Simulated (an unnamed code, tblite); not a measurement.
Removing and adding an electron: WCp2(SH)2 (C10H12S2W). Charge 0, multiplicity 1. Geometry: PBE-D4/def2-SVP. The unnamed code, gas phase; energy differences of separate SCF runs; the oxidised species was run as a doublet alone; the reduced species was run as a doublet alone.

Cartesian coordinates in Å:
```
W -0.122 -0.210 0.061
C 0.967 1.669 0.730
C 1.678 0.556 1.314
C 0.810 0.000 2.316
C -0.411 0.713 2.315
C -0.355 1.738 1.313
H 1.382 2.384 0.012
H 2.714 0.256 1.122
H 1.024 -0.890 2.917
H -1.293 0.461 2.913
H -1.128 2.486 1.107
C -0.059 1.149 -1.909
C -1.217 0.322 -1.927
C -0.754 -1.047 -1.988
C 0.682 -1.035 -2.037
C 1.109 0.313 -1.971
H -0.063 2.243 -1.842
H -2.261 0.653 -1.921
H -1.388 -1.938 -1.999
H 1.330 -1.918 -2.059
H 2.152 0.651 -1.927
S 0.509 -2.494 0.641
H -0.689 -3.036 1.051
S -2.387 -0.862 0.672
H -2.233 -2.165 1.095
```

In the def2 sets W takes a core potential; there is no spin–orbit coupling. The xTB rows come from tblite. HOMO above LUMO, or a gap near zero within one spin, warns that the state may not be the lowest or that an electron is smeared out.

**Question.** Estimate orbital energies and vertical ionisation energies and electron affinities at: GFN1-xTB; GFN2-xTB; PBE-D4/def2-SVP; PBE0-D4/def2-SVP.

**Answer.** 
| level | −HOMO (eV) | vertical IE (eV) | −LUMO (eV) | vertical EA (eV) | HOMO–LUMO gap (eV) | IE − EA (eV) | remarks |
| --- | --- | --- | --- | --- | --- | --- | --- |
| GFN1-xTB | 9.88 | 12.37 | 6.96 | 4.59 | 2.92 | 7.78 | – |
| GFN2-xTB | 8.76 | 11.20 | 7.36 | 5.08 | 1.40 | 6.12 | – |
| PBE-D4/def2-SVP | 4.45 | 6.81 | 1.77 | -0.39 | 2.69 | 7.19 | HOMO above zero (-1 doublet), gap within one spin near zero (+1 doublet) |
| PBE0-D4/def2-SVP | 5.52 | 6.84 | 0.90 | -0.34 | 4.62 | 7.17 | HOMO above zero (-1 doublet) |

   A HOMO above zero means that the electron is unbound at that level or that self-interaction error raises the level; the energy of removing that electron tells which. Raw xTB energy differences between charge states are shifted by several eV; the methods need an empirical correction for them. Sets without diffuse functions give affinities that are too small. A negative affinity means that the extra electron isn't bound; its size then hangs on the basis.

Wall-clock times with 25 atoms in the input: PBE-D4/def2-SVP single point in the unnamed code (3 runs), 7 to 24 s each on 4 threads; PBE0-D4/def2-SVP single point in the unnamed code (3 runs), 13 to 41 s each on 4 threads. They ran on Intel Xeon Platinum 8259CL. The hosts were shared, and the unnamed code was a development build.
